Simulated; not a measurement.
Question: The mean radii <r> (bohr) of the occupied orbitals of an atom or ion are listed with their occupations. Calculated with a radial shooting solver on a logarithmic mesh with Libxc functionals: non-relativistic Kohn-Sham, PBE, spin-polarised, spherical densities, point nucleus.

orbital  occ.      <r>
1s up       1  0.01496
1s down     1  0.01496
2s up       1  0.06240
2s down     1  0.06240
2p up       3  0.05256
2p down     3  0.05256
3s up       1   0.1542
3s down     1   0.1542
3p up       3   0.1459
3p down     3   0.1459
3d up       5   0.1259
3d down     5   0.1259
4s up       1   0.3236
4s down     1   0.3236
4p up       3   0.3215
4p down     3   0.3215
4d up       5   0.3145
4d down     5   0.3145
4f up       7   0.2954
4f down     7   0.2953
5s up       1   0.6523
5s down     1   0.6521
5p up       3   0.6746
5p down     3   0.6744
5d up       5   0.7341
5d down     5   0.7340
6s up       1    1.502
6s down     1    1.504
6p up       3    1.706
6p down     3    1.706
5f up       7   0.9951
5f down     6   0.9971
7s up       1    4.203
7d up       1    11.04

Name the element and its charge. Open shells, if any, are filled with parallel spins first.

Answer: Z = 101, mendelevium, charge 0: Md in [Rn] 5f13 7s1 7d1. The 1s radius gives Z: for a bare nucleus <r> = 1.5/Z, 0.01485 bohr for Z = 101, and screening makes it slightly larger (0.01496 here). The occupations add up to 101, and the charge is Z minus that.

Timing: the calculation behind this took 0.43 s of wall time on one thread (processor not recorded).
